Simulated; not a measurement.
Consider the formal loss of a carbene: `OC[SiH]1BO1` → `[CH2]` (triplet) + `O[SiH]1BO1`.

Program: an electronic-structure code. Geometries: PBE0-D4/def2-TZVP. ΔE: electronic, gas phase. CBS: MP2 limit from def2 TZ/QZ plus the TZ coupled-cluster correction, frozen cores. This one scheme is used for every species. DFT in def2-TZVPP. B3LYP here is the variant with VWN-RPA as its local correlation; programs differ in this. Triplets are unrestricted, without spin–orbit coupling. One conformer a species, not always the lowest.

```
             level  ΔE (kJ/mol)  difference from CCSD(T)/CBS
            PBE-D4        289.5                         26.3
         r2SCAN-D4        247.3                        -15.9
           PBE0-D4        272.3                          9.1
          B3LYP-D4        263.9                          0.7
           ωB97X-V        279.9                         16.7
           ωB97M-V        270.1                          6.9
            B2PLYP        255.2                         -8.0
               PBE        283.4                         20.2
            r2SCAN        245.7                        -17.5
              PBE0        267.0                          3.8
             B3LYP        254.3                         -8.9
     HF/def2-TZVPP        108.3                       -154.9
    MP2/def2-TZVPP        258.0                         -5.2
SCS-MP2/def2-TZVPP        261.2                         -2.0
   CCSD/def2-TZVPP        240.2                        -23.0
CCSD(T)/def2-TZVPP        253.7                         -9.5
     HF/def2-QZVPP        107.3                       -155.9
    MP2/def2-QZVPP        263.0                         -0.2
SCS-MP2/def2-QZVPP        267.6                          4.4
      HF/CBS(def2)        107.1                       -156.1
     MP2/CBS(def2)        267.4                          4.2
    CCSD/CBS(def2)        249.7                        -13.5
       CCSD(T)/CBS        263.2                            0
```

Largest T1 diagnostic among the species: 0.016.

From PBE to PBE0 (25 % exact exchange), in def2-TZVPP and without D4, ΔE moves by −16.4 kJ/mol. The D4 term adds +9.6 kJ/mol with B3LYP and +5.2 kJ/mol with PBE0; it sums over pairs of atoms, weighted by their polarisabilities, and B3LYP, whose exchange is more repulsive, gets the larger term. In def2-TZVPP, CCSD(T) changes the Hartree–Fock value by +145.4 kJ/mol (the triples alone add +13.5 kJ/mol) and MP2 changes it by +149.6 kJ/mol.

CCSD(T)/CBS has its own doubt, a few kJ/mol and more with outer-core shells, so smaller differences from it don't rank the levels.

Wall times of runs on species here (3 to 10 atoms): PBE0-D4/def2-TZVPP single point (3 runs), 0.5 to 2.6 s each on 2 to 4 threads; B3LYP-D4/def2-TZVPP single point (3 runs), 0.66 to 3.9 s each on 2 to 4 threads; B97M-V/def2-TZVPP single point (2 runs), 1.1 to 8.5 s each on 2 threads; wB97M-V/def2-TZVPP single point (3 runs), 1.6 to 10 s each on 2 to 4 threads; PBE0-D4/def2-TZVP relaxation (3 runs), 2.4 to 48 s each on 2 to 4 threads; PBE0-D4/def2-TZVP vibrational analysis (2 runs), 1.9 to 72 s each on 2 threads. They ran on AMD EPYC 7R13 or Arm Neoverse V1. The hosts were shared with other jobs. The program was a development build.
